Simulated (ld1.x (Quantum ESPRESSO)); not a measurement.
## Pseudopotential generation for Yb: RRKJ, PBE, scalar-relativistic.

ld1.x (Quantum ESPRESSO) 7.5 was run on this input:

```
&input
   title='Yb', zed=70., rel=1, dft='PBE', iswitch=3,
   config='[Xe] 4f14 5d0 6s2 6p0',
   nld=3, rlderiv=4.05, eminld=-6.0, emaxld=5.0, deld=0.02
 /
 &inputp
   pseudotype=2, tm=.false., rho0=0.001, lloc=-1, rcloc=2.70,
   nlcc=.false.,
   file_pseudopw='Yb.UPF', file_wfcaegen='ae.wfc', file_wfcncgen='nc.wfc', file_beta='beta', file_chi='chi'
 /
3
5S  1  0   2.00   0.00  1.25  1.25  0.0
5P  2  1   6.00   0.00  2.40  2.40  0.0
5D  3  2   0.00   0.00  3.75  3.75  0.0
 &test
   configts(1)='5s2 5p6 5d0 6s2 6p0'
 /
```

Command:

```bash
ld1.x < Yb.in > Yb.out
```

The program printed (shortened: banner, matrices, multipoles, cross overlaps and the repeated all-electron block are left out):

```
[... start of the log left out ...]
      Matching radius rcloc =   2.7000

      Local pseudo, rcloc= 2.722 Estimated cut-off energy=     3.33 Ry

      Wfc   5S  rcut= 1.254  Estimated cut-off energy=       30.40 Ry
      Using 4 Bessel functions for this wfc, rho(0) = 0.001
      This function has    0 nodes for 0 < r <    1.254

      Wfc   5P  rcut= 2.402  Estimated cut-off energy=       31.98 Ry
      This function has    0 nodes for 0 < r <    2.402

      Wfc   5D  rcut= 3.768  Estimated cut-off energy=       16.33 Ry
      This function has    0 nodes for 0 < r <    3.768

     ------------------- End of pseudopotential generation -------------------

     Computing logarithmic derivative in   4.03608

       Warning: n=1, l=0 expected 0 nodes, found 1
       Setting wfc to zero for this iteration
       (This warning will only be printed once per wavefunction)

       Warning: n=2, l=1 expected 0 nodes, found 1
       Setting wfc to zero for this iteration
       (This warning will only be printed once per wavefunction)

       Warning: n=2, l=0 expected 1 nodes, found 2
       Setting wfc to zero for this iteration
       (This warning will only be printed once per wavefunction)

 %%%%%%%%%%%%%%%%%%%%%%%%%%%%%%%%%%%%%%%%%%%%%%%%%%%%%%%%%%%%%%%%%%%%%%%%%%%%%%
     Error in routine run_pseudo (1):
     Errors in PS-KS equation
 %%%%%%%%%%%%%%%%%%%%%%%%%%%%%%%%%%%%%%%%%%%%%%%%%%%%%%%%%%%%%%%%%%%%%%%%%%%%%%

     stopping ...
```

The run stopped because the pseudo-atom solver did not find the valence states with the expected number of nodes, which is the usual sign of a ghost state.

The run took about 0.74 s on one core of a shared server CPU.
